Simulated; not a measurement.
Reactions of `C=CCOCF`.

Calculated with an electronic-structure code (gas phase, PBE0-D4/def2-TZVP geometries, no zero-point term in ΔE). CBS: MP2 limit from def2 TZ/QZ plus the TZ coupled-cluster correction, frozen cores. This one scheme is used for every species. For Se outer-core shells are correlated without core-valence functions, which leaves a few kJ/mol of doubt a bond. Scalar relativity is left out up to krypton. One conformer a species, not always the lowest.

```csv
reaction,HF/CBS(def2) (eV),CCSD(T)/CBS(def2) (eV)
`C=CCOCF` + `NC=O` → `O=CNCF` + `C=CCO`,0.04,-0.03
`C=CCOCF` + `C=[Se]` → `C=CC=[Se]` + `COCF`,-0.23,-0.29
`C=CCOCF` + `B1N[SiH2]1` → `FCB1N[SiH2]1` + `C=CCO`,-0.20,-0.30
`C=CCOCF` + `BN` → `BNCC=C` + `OCF`,-0.06,-0.14
`C=CCOCF` + `[SiH3]Cl` → `C=C[SiH2]Cl` + `COCF`,-0.30,-0.33
`C=CCOCF` + NH₃ → `NCOCF` + ethylene,0.12,0.21
```

Largest T1 diagnostic: 0.018, for `C=CC=[Se]`.

Wall-clock times of runs on species here: PBE0-D4/def2-TZVP vibrational analysis (14 runs), 7 s to 2.8 min each. They ran on 2 to 4 threads of various AMD EPYC, Arm Neoverse and Intel Xeon processors (where recorded). Some shared hosts; development build.
